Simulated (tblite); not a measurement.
C₉H₁₃N.
Structure used (GFN2-xTB), in Å, numbered top down from 1:
```
atom  x, y, z in Å
C1     3.166   -0.277    0.099
C2     2.004   -0.118   -0.874
C3     0.717   -0.706   -0.316
C4     0.042    0.103    0.814
C5    -1.200    0.222   -0.051
C6    -2.144    1.368   -0.127
C7    -2.627    0.034    0.407
C8    -2.885   -0.093    1.795
N9    -3.073   -0.199    2.920
C10   -0.537   -0.517   -1.199
H11    2.933    0.193    1.051
H12    4.065    0.183   -0.302
H13    3.370   -1.330    0.279
H14    1.850    0.941   -1.092
H15    2.245   -0.620   -1.815
H16    0.881   -1.749   -0.039
H17   -0.102   -0.430    1.752
H18    0.521    1.059    1.023
H19   -2.028    2.175    0.584
H20   -2.519    1.677   -1.092
H21   -3.289   -0.555   -0.218
H22   -1.031   -1.437   -1.507
H23   -0.365    0.103   -2.079
```

All values are computed: GFN2-xTB (tblite) harmonic vibrations without scaling, gas phase. Errors from tens to a few hundred cm⁻¹ against measured bands are possible. One conformer, not necessarily the lowest.

Harmonic wavenumbers (cm⁻¹): 29.0, 80.8, 102.9, 127.9, 194.4, 226.6, 289.2, 304.8, 328.5, 400.4, 427.7, 519.2, 529.4, 602.6, 792.3, 821.3, 828.0, 851.7, 900.3, 905.4, 922.8, 979.9, 996.5, 1004.4, 1045.9, 1059.9, 1067.7, 1072.6, 1097.0, 1108.9, 1129.1, 1145.3, 1202.9, 1206.5, 1232.3, 1240.7, 1242.5, 1260.6, 1286.4, 1310.1, 1358.4, 1411.7, 1415.8, 1462.2, 1471.7, 1487.4, 1494.9, 1502.3, 1506.2, 2394.4, 2961.0, 2968.4, 2977.0, 2987.8, 2995.7, 2999.6, 3008.9, 3030.4, 3036.2, 3039.4, 3044.3, 3079.4, 3093.3.

A = 2876, B = 713.0, C = 634.0 MHz; mass 135.105 u (most abundant isotopes); point group C1, symmetry number 1.

**Question.** Zero-point energy?

**Answer.** ½Σν̃ = 43300 cm⁻¹ = 517.99 kJ/mol.

**Question.** Entropy at 350 K, 1 bar (ideal gas, RRHO, classical rotation)?

**Answer.** Translation 173.37, rotation 127.07, vibration 150.29: S = 450.7 J/(mol K).

**Question.** And Cp and H(350 K) − H(0)?

**Answer.** Cp = 196.02 J/(mol K), of which vibrations give 162.76 (their classical limit is 63 R = 523.8); H(350 K) − H(0) = 39.02 kJ/mol without the zero-point energy, 27.38 from vibrations.

**Question.** Which modes carry the vibrational entropy at 350 K?

**Answer.** 29.0 cm⁻¹: 26.00; 80.8 cm⁻¹: 17.52; 102.9 cm⁻¹: 15.53; 127.9 cm⁻¹: 13.75; 194.4 cm⁻¹: 10.40; 226.6 cm⁻¹: 9.20 J/(mol K); the other 57 give 57.89 together.

**Question.** How do the functions run with temperature in this model?

**Answer.** 
```json
{"T (K)": "50", "S (J/(mol K))": "251.9", "Cp (J/(mol K))": "55.5", "H − H(0) (kJ/mol)": "2.16", "G − H(0) (kJ/mol)": "-10.44", "ln q(vib)": "0.76"}
{"T (K)": "100", "S (J/(mol K))": "297.5", "Cp (J/(mol K))": "78.6", "H − H(0) (kJ/mol)": "5.52", "G − H(0) (kJ/mol)": "-24.24", "ln q(vib)": "2.03"}
{"T (K)": "298.15", "S (J/(mol K))": "421.6", "Cp (J/(mol K))": "168.6", "H − H(0) (kJ/mol)": "29.56", "G − H(0) (kJ/mol)": "-96.12", "ln q(vib)": "7.28"}
{"T (K)": "373.15", "S (J/(mol K))": "463.7", "Cp (J/(mol K))": "208.1", "H − H(0) (kJ/mol)": "43.69", "G − H(0) (kJ/mol)": "-129.32", "ln q(vib)": "9.29"}
{"T (K)": "500", "S (J/(mol K))": "533.2", "Cp (J/(mol K))": "268.3", "H − H(0) (kJ/mol)": "74.03", "G − H(0) (kJ/mol)": "-192.58", "ln q(vib)": "12.76"}
{"T (K)": "750", "S (J/(mol K))": "659.4", "Cp (J/(mol K))": "353.2", "H − H(0) (kJ/mol)": "152.53", "G − H(0) (kJ/mol)": "-342.00", "ln q(vib)": "19.66"}
{"T (K)": "1000", "S (J/(mol K))": "769.1", "Cp (J/(mol K))": "408.4", "H − H(0) (kJ/mol)": "248.19", "G − H(0) (kJ/mol)": "-520.89", "ln q(vib)": "26.31"}
```

q(vib) and H(0) count from the zero-point level.

Hindered rotation and anharmonicity are outside this model. Other conformers, if any are populated, would add a mixing term that is left out. The structure is chiral; the term R ln 2 for an equal mix with its mirror image is left out.
